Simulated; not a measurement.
No, 102 electrons, occupied as [Rn] 5f14 7s2. Calculated with a radial shooting solver on a logarithmic mesh with Libxc functionals: non-relativistic Kohn-Sham, TPSS, spin-unpolarised, spherical densities, point nucleus; meta-GGA in the generalised Kohn-Sham scheme; relativity is left out, which matters for an element this heavy.

Normalised radial functions P(r) = r R(r), r in bohr:

r	5s
0.002146	0.1582
0.002979	0.2002
0.004135	0.2433
0.00574	0.2776
0.007969	0.2858
0.01106	0.2419
0.01536	0.1189
0.02132	-0.0908
0.02959	-0.3342
0.04108	-0.4626
0.05703	-0.2786
0.07917	0.2366
0.1099	0.6439
0.1526	0.2877
0.2118	-0.6480
0.294	-0.7938
0.4081	0.4325
0.562	1.4859
0.7802	1.2196
1.083	0.4497
1.503	0.0766
2.087	0.0053
2.897	0.0001
4.022	0.0000
5.583	0.0000
7.751	0.0000
10.76	0.0000
14.94	0.0000

5s: eigenvalue -328.21 eV, 4 radial nodes at r = 0.0188, 0.0691, 0.169, 0.371 bohr, <r> = 0.643 bohr, 90 % of the charge inside 0.904 bohr.

The run behind this took 0.2 s (wall time) on one thread (processor not recorded).
